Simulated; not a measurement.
Cu(NCMe)F (C₂H₃CuFN), relaxed as a singlet with RKS PBE-D4/def2-SVP, starting from the GFN2-xTB geometry. Force threshold 0.02 eV/Å.

Start:

```
atom   x (Å)   y (Å)   z (Å)
 Cu1   2.390   0.426   1.059
  N2   0.844   0.147   0.374
  C3  -0.198  -0.037  -0.087
  C4  -1.485  -0.264  -0.658
  H5  -1.535   0.191  -1.647
  H6  -2.253   0.175  -0.021
  H7  -1.664  -1.336  -0.747
  F8   3.900   0.698   1.728
```

(1) Estimate the energy that the relaxation releases and the steps that it takes.

(2) Does the start keep its bonding and symmetry?

(3) Predict the relaxed structure.

Answers

(1) 0.18 eV, in 5 steps; 5.5 s on 4 threads of Arm Neoverse V2 on a shared host. No frequencies were taken in this run, so the end may be a saddle point.

(2) By distances, no bond broke or formed. The bond that changes most is Cu1–N2, from 1.71 to 1.79 Å (atoms count from 1). Point group C3v at the start, C3v at the end, both within 0.05 Å.

(3) 
```tsv
atom	x (Å)	y (Å)	z (Å)
Cu1	2.4608	0.4383	1.0900
N2	0.8483	0.1491	0.3755
C3	-0.2121	-0.0388	-0.0938
C4	-1.5207	-0.2710	-0.6737
H5	-1.5858	0.1879	-1.6815
H6	-2.3125	0.1714	-0.0350
H7	-1.7152	-1.3588	-0.7703
F8	4.0373	0.7220	1.7887
```
Bond lengths: 1 × Cu–N 1.79 Å; 1 × Cu–F 1.75 Å; 1 × C–N 1.17 Å; 1 × C–C 1.45 Å; 3 × C–H 1.11 Å.
